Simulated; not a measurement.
Rg I, configuration [Hg] 5f14 6p5 6d10 7s2 (a chosen configuration; the ground configuration is not known). All-electron calculation, Dirac Kohn-Sham, RPBE, spin-unpolarised, spherical densities, finite nucleus; open shells are shared between the two j in proportion to 2j + 1; Fermi nuclear charge, rms radius 6.05 fm (estimated from 0.836 A^(1/3) + 0.57 fm). Program: a radial shooting solver on a logarithmic mesh with Libxc functionals.

Unscreened Slater integrals over Kohn-Sham orbitals (hartree). Large and small components are both included.

| integral | value |
|---|---|
| F0(6d5/2,6d5/2) | 0.49044 |
| F2(6d5/2,6d5/2) | 0.25557 |
| F4(6d5/2,6d5/2) | 0.16940 |
| F0(6d5/2,7s1/2) | 0.40493 |
| G2(6d5/2,7s1/2) | 0.15014 |
| F0(6d5/2,6d3/2) | 0.51085 |
| F2(6d5/2,6d3/2) | 0.26621 |
| G2(6d5/2,6d3/2) | 0.26460 |
| G4(6d5/2,6d3/2) | 0.17601 |
| F0(6d5/2,6p3/2) | 0.57088 |
| F2(6d5/2,6p3/2) | 0.27715 |
| G1(6d5/2,6p3/2) | 0.31564 |
| G3(6d5/2,6p3/2) | 0.19762 |
| F0(7s1/2,7s1/2) | 0.36049 |
| F0(7s1/2,6d3/2) | 0.41494 |
| G2(7s1/2,6d3/2) | 0.13299 |
| F0(7s1/2,6p3/2) | 0.44038 |
| G1(7s1/2,6p3/2) | 0.061360 |
| F0(6d3/2,6d3/2) | 0.53413 |
| F2(6d3/2,6d3/2) | 0.28088 |
| F0(6d3/2,6p3/2) | 0.60461 |
| F2(6d3/2,6p3/2) | 0.30611 |
| G1(6d3/2,6p3/2) | 0.36746 |
| G3(6d3/2,6p3/2) | 0.22985 |
| F0(6p3/2,6p3/2) | 0.71682 |
| F2(6p3/2,6p3/2) | 0.39236 |

Timing: the calculation behind this took 0.28 s of wall time on one thread (processor not recorded).
